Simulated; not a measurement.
Values are calculated unless marked as measured or tabulated.
As2+, 31 electrons, occupied as [Ar] 3d10 4s2 4p1 (the NIST ground configuration). Level of theory: scalar-relativistic Kohn-Sham, TASK exchange with Perdew-Wang LDA correlation, spin-polarised, spherical densities, finite nucleus; open shells are filled with parallel spins first; meta-GGA in the generalised Kohn-Sham scheme; Fermi nuclear charge, rms radius 4.0968 fm (a radial shooting solver on a logarithmic mesh with Libxc functionals).

Local quantities along the radius. ELF = 1/(1 + alpha^2) is the electron localisation function; alpha = (tau - tau_W)/tau_unif compares the Pauli kinetic energy density with that of the uniform gas (summed over spins). tau is taken from the large components.

r (bohr)    ELF    alpha
0.001748  1.000  0.01861
0.002277  1.000  0.01886
0.002988  1.000  0.01956
0.003891  1.000  0.02082
0.005067  0.999  0.02285
0.006651  0.999  0.02617
0.00866   0.999  0.03130
0.01137   0.998  0.04006
0.0148    0.997  0.05494
0.01943   0.993  0.08403
0.0253    0.980   0.1429
0.03294   0.929   0.2762
0.04324   0.734   0.6021
0.0563    0.409    1.201
0.0739    0.295    1.548
0.09623   0.473    1.054
0.1263    0.732   0.6050
0.1645    0.791   0.5144
0.2142    0.588   0.8366
0.2811    0.247    1.746
0.366     0.389    1.253
0.4805    0.717   0.6285
0.6256    0.769   0.5480
0.8212    0.612   0.7957
1.069     0.291    1.561
1.392     0.212    1.926
1.828     0.553   0.8993
2.38      0.736   0.5984
3.124     0.529   0.9431
4.067     0.089    3.200
5.339     0.003    18.67

On this mesh the ELF has minima near r = 0.074, 0.28, 1.2 bohr, which separate the shells, and maxima near 0.16 (0.79), 0.63 (0.77), 2.4 (0.74).

Time and hardware: the calculation behind this took 0.28 s on one thread (processor not recorded).
